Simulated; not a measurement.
Results of a calculation; reference values are marked as such.
Task: The mean radii <r> (bohr) of the occupied orbitals of an atom or ion are listed with their occupations. Code: a radial shooting solver on a logarithmic mesh with Libxc functionals. Model: scalar-relativistic Kohn-Sham, BLYP, spin-polarised, spherical densities, finite nucleus; Fermi nuclear charge, rms radius of each element as measured or else 0.836 A^(1/3) + 0.57 fm.

orbital  occ.      <r>
1s up       1  0.01529
1s down     1  0.01529
2s up       1  0.06431
2s down     1  0.06431
2p up       3  0.05882
2p down     3  0.05882
3s up       1   0.1659
3s down     1   0.1659
3p up       3   0.1685
3p down     3   0.1685
3d up       5   0.1528
3d down     5   0.1528
4s up       1   0.3633
4s down     1   0.3633
4p up       3   0.3884
4p down     3   0.3884
4d up       5   0.4064
4d down     5   0.4064
4f up       7   0.4177
4f down     7   0.4177
5s up       1   0.7882
5s down     1   0.7882
5p up       3   0.8943
5p down     3   0.8937
5d up       5    1.117
5d down     5    1.111
6s up       1    1.854
6s down     1    1.846
6p up       2    2.255

Name the element and its charge. Open shells, if any, are filled with parallel spins first.

Result: Z = 85, astatine, charge +3: At3+ in [Hg] 6p2. The 1s radius gives Z: for a bare nucleus <r> = (2 gamma + 1)/(2Z) with gamma = sqrt(1 - (Z/c)^2), 0.01511 bohr for Z = 85, and screening makes it slightly larger (0.01529 here). The occupations add up to 82, and the charge is Z minus that.

Time and hardware: the run behind this took 0.31 s of wall time on one thread (processor not recorded).
